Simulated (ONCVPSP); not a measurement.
# At, ONCV: configuration errors across variants

```
Element                 : astatine
Generator               : ONCVPSP 4.0.1
Type                    : optimised norm-conserving Vanderbilt (ONCV)
Functional              : PBEsol
Relativity              : scalar-relativistic
Frozen core             : [Kr] 4d10 4f14
Valence charge          : 25
Reference configuration : 5s2 5p6 5d10 6s1.75 6p5.25
Partial waves           : 5s+6s: rc 1.30 bohr, ncon 4, nbas 8, qcut 9 1/bohr, 2 projectors; 5p+6p: rc 1.20 bohr, ncon 4, nbas 9, qcut 11.1 1/bohr, 2 projectors; 5d: rc 1.80 bohr, ncon 4, nbas 8, qcut 9.8 1/bohr, 1 projector
Local potential         : polynomial inside 1.05 bohr (lpopt 4, dvloc0 0 Ha)
Core correction         : none
```

All-electron excitation energies from the reference (eV): (1) 5s2 5p6 5d10 6s2 6p5 -3.195; (2) 5s2 5p6 5d10 6s2 6p4 7.324; (3) 5s2 5p6 5d10 6s2 6p3 26.081; (4) 5s2 5p6 5d9 6s2 6p5 43.160.

1 further variants failed, have other tests or too few solved ones, and are left out.

Errors AE − PS in meV (a dash: test not solved or not reliable):

| change | (1) | (2) | (3) | (4) | bound ghosts | GHOST(+) flags above zero |
| --- | --- | --- | --- | --- | --- | --- |
| base | +0.6 | -3.6 | -12 | -18 | none | s |
| all radii scaled by about 0.77 (s 1.00, p 0.92, d 1.38 bohr); local potential polynomial inside 0.80 bohr (lpopt 4, dvloc0 0 Ha) | +0.3 | -3.9 | -12 | -19 | none | s |
| all radii scaled by about 0.86 (s 1.12, p 1.02, d 1.54 bohr); local potential polynomial inside 0.90 bohr (lpopt 4, dvloc0 0 Ha) | +0.4 | -3.7 | -12 | -21 | none | s |
| all radii scaled by about 1.05 (s 1.36, p 1.26, d 1.88 bohr); local potential polynomial inside 1.10 bohr (lpopt 4, dvloc0 0 Ha) | +0.6 | -3.6 | -12 | -15 | none | none |
| all radii scaled by about 1.10 (s 1.44, p 1.32, d 1.98 bohr); local potential polynomial inside 1.16 bohr (lpopt 4, dvloc0 0 Ha) | +0.7 | -3.3 | -11 | -8.8 | none | s |
| all radii scaled by about 1.18 (s 1.54, p 1.42, d 2.12 bohr); local potential polynomial inside 1.24 bohr (lpopt 4, dvloc0 0 Ha) | +0.6 | -4.0 | -13 | +20 | none | none |
| all radii scaled by about 1.25 (s 1.62, p 1.50, d 2.26 bohr); local potential polynomial inside 1.32 bohr (lpopt 4, dvloc0 0 Ha) | +0.5 | -4.1 | -13 | +35 | none | none |

(1) Give the same row for: all radii scaled by about 0.93 (s 1.20, p 1.12, d 1.68 bohr); local potential polynomial inside 0.98 bohr (lpopt 4, dvloc0 0 Ha).

## Answers

(1) +0.5, -3.6, -12, -20; bound ghosts: none; GHOST(+) flags above zero: s.

Run times: 8 timed runs behind this needed 3.3 to 3.9 s of wall time each (median 3.5 s), on one thread (processor not recorded).
